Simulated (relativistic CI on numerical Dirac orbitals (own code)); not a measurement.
# Forbidden lines of Fl³⁶⁺

Method of calculation: Dirac-Coulomb-Breit CI, separate exchange-only KLI orbitals for each configuration, model QED (radiative potential, 1s self-energy scaled to tabulated hydrogen-like ionisation energies up to Z = 110 and extrapolated), unscaled Slater integrals (own radial code, finite nucleus).

CI space (outside the closed core [Kr] 4d10 4f14): 5s2.5p6.5d10, 5s2.5p6.5d9.5f, 5s2.5p6.5d9.6s, 5s2.5p6.5d9.5g, 5s2.5p5.5d10.5f, 5s2.5p6.5d9.6p, 5s2.5p5.5d10.5g, 5s.5p6.5d10.5f, 5s2.5p6.5d9.6d. Double excitations out of closed p, d and f shells are left out; levels of such configurations are missing from the list, as are those of other unlisted configurations, and high levels can miss mixing partners.

| λ vac (Å) | Lower | Upper | Type | A (s⁻¹) | E lower (cm⁻¹) | E upper (cm⁻¹) |
| --- | --- | --- | --- | --- | --- | --- |
| 42.104 | 5s2.5p6.5d10 1S_0 [1] | 5s2.5p6.5d9.6s 3D_2 [25] | E2 | 9.43e+07 | 0 | 2375048 |
| 48.882 | 5s2.5p6.5d10 1S_0 [1] | 5s2.5p6.5d9.6s 1D_2 [17] | E2 | 7.35e+07 | 0 | 2045729 |
| 56.020 | 5s2.5p6.5d10 1S_0 [1] | 5s2.5p6.5d9.5f 1D°_2 [9] | M2 | 1.55e+05 | 0 | 1785087 |
| 273.47 | 5s2.5p6.5d9.5f 3P°_1 [3] | 5s2.5p6.5d9.5f 3F°_2 [16] | M1 | 7.81e+04 | 1679808 | 2045476 |
| 275.52 | 5s2.5p6.5d9.5f 1D°_2 [9] | 5s2.5p6.5d9.5f 3F°_3 [21] | M1 | 1.18e+05 | 1785087 | 2148032 |
| 283.73 | 5s2.5p6.5d9.5f 3F°_3 [6] | 5s2.5p6.5d9.5f 3G°_3 [18] | M1 | 1.66e+05 | 1729723 | 2082171 |
| 283.98 | 5s2.5p6.5d9.5f 3H°_6 [8] | 5s2.5p6.5d9.5f 3H°_5 [20] | M1 | 4.99e+05 | 1776116 | 2128257 |
| 286.88 | 5s2.5p6.5d9.5f 3G°_4 [7] | 5s2.5p6.5d9.5f 3G°_3 [18] | M1 | 3.85e+05 | 1733595 | 2082171 |
| 292.34 | 5s2.5p6.5d9.5f 3F°_4 [10] | 5s2.5p6.5d9.5f 3G°_4 [22] | M1 | 1.99e+05 | 1811203 | 2153273 |
| 296.89 | 5s2.5p6.5d9.5f 3F°_4 [10] | 5s2.5p6.5d9.5f 3F°_3 [21] | M1 | 2.30e+05 | 1811203 | 2148032 |
| 298.78 | 5s2.5p6.5d9.5f 3D°_2 [5] | 5s2.5p6.5d9.5f 3F°_2 [16] | M1 | 2.27e+05 | 1710786 | 2045476 |
| 303.85 | 5s2.5p6.5d9.5f 3G°_5 [11] | 5s2.5p6.5d9.5f 3G°_4 [22] | M1 | 3.36e+05 | 1824165 | 2153273 |
| 307.76 | 5s2.5p6.5d9.5f 3H°_5 [4] | 5s2.5p6.5d9.5f 3H°_4 [14] | M1 | 4.52e+05 | 1705935 | 2030862 |
| 311.32 | 5s2.5p6.5d9.5f 1D°_2 [9] | 5s2.5p6.5d9.5f 3D°_2 [19] | M1 | 2.33e+05 | 1785087 | 2106298 |
| 311.59 | 5s2.5p6.5d9.6s 1D_2 [17] | 5s2.5p6.5d9.6s 3D_1 [24] | M1 | 5.69e+05 | 2045729 | 2366663 |
| 316.57 | 5s2.5p6.5d9.5f 3D°_3 [12] | 5s2.5p6.5d9.5f 3F°_3 [21] | M1 | 2.15e+05 | 1832146 | 2148032 |
| 316.70 | 5s2.5p6.5d9.5f 3F°_3 [6] | 5s2.5p6.5d9.5f 3F°_2 [16] | M1 | 2.54e+05 | 1729723 | 2045476 |
| 328.85 | 5s2.5p6.5d9.5f 3G°_5 [11] | 5s2.5p6.5d9.5f 3H°_5 [20] | M1 | 9.82e+04 | 1824165 | 2128257 |
| 336.40 | 5s2.5p6.5d9.5f 3G°_4 [7] | 5s2.5p6.5d9.5f 3H°_4 [14] | M1 | 8.37e+04 | 1733595 | 2030862 |
| 468.96 | 5s2.5p6.5d9.5f 3D°_1 [13] | 5s2.5p6.5d9.5f 3D°_2 [19] | M1 | 1.41e+05 | 1893061 | 2106298 |

Terms are leading LS components. Brackets give the number of a level in order of energy, since labels repeat. The list gives strong lines, with weight on those to low levels. Levels whose partners in the same complex of configurations lie outside the list can be far off, and so can their lines. Rates are taken at the computed energies, electric ones in the length gauge.

At this charge energies of transitions that change n are usually good to better than 1 %, and those within a shell (Δn = 0) to a few per cent.

LS names give the leading component of a level, which can be under half, so a name can repeat, a term be missing and a line seem to break the LS rules.

Run time: the run behind this took 1.3 s of wall time on one thread of Arm Neoverse N1. The host was shared with other jobs.
